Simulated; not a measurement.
Task: The mean radii <r> (bohr) of the occupied orbitals of an atom or ion are listed with their occupations. All-electron calculation, scalar-relativistic Kohn-Sham, r2SCAN, spin-polarised, spherical densities, finite nucleus; meta-GGA in the generalised Kohn-Sham scheme; Fermi nuclear charge, rms radius of each element as measured or else 0.836 A^(1/3) + 0.57 fm. Program: a radial shooting solver on a logarithmic mesh with Libxc functionals.

| orbital | occ. | <r> |
|---|---|---|
| 1s down | 1 | 0.01240 |
| 1s up | 1 | 0.01240 |
| 2s down | 1 | 0.05198 |
| 2s up | 1 | 0.05198 |
| 2p up | 3 | 0.04935 |
| 2p down | 3 | 0.04935 |
| 3s up | 1 | 0.1342 |
| 3s down | 1 | 0.1342 |
| 3p up | 3 | 0.1400 |
| 3p down | 3 | 0.1400 |
| 3d up | 5 | 0.1279 |
| 3d down | 5 | 0.1279 |
| 4s up | 1 | 0.2888 |
| 4s down | 1 | 0.2888 |
| 4p up | 3 | 0.3136 |
| 4p down | 3 | 0.3136 |
| 4d up | 5 | 0.3245 |
| 4d down | 5 | 0.3245 |
| 4f up | 7 | 0.3157 |
| 4f down | 7 | 0.3157 |
| 5s up | 1 | 0.5921 |
| 5s down | 1 | 0.5903 |
| 5p up | 3 | 0.6687 |
| 5p down | 3 | 0.6665 |
| 5d up | 5 | 0.7731 |
| 5d down | 5 | 0.7714 |
| 6s up | 1 | 1.287 |
| 6s down | 1 | 1.304 |
| 6p up | 3 | 1.582 |
| 6p down | 3 | 1.609 |
| 5f up | 7 | 1.109 |
| 5f down | 2 | 1.140 |

Name the element and its charge. Open shells, if any, are filled with parallel spins first.

Result: Z = 98, californium, charge +3: Cf3+ in [Rn] 5f9. The 1s radius gives Z: for a bare nucleus <r> = (2 gamma + 1)/(2Z) with gamma = sqrt(1 - (Z/c)^2), 0.01223 bohr for Z = 98, and screening makes it slightly larger (0.01240 here). The occupations add up to 95, and the charge is Z minus that.

Time and hardware: the run behind this needed 0.42 s of wall time on one thread (processor not recorded).
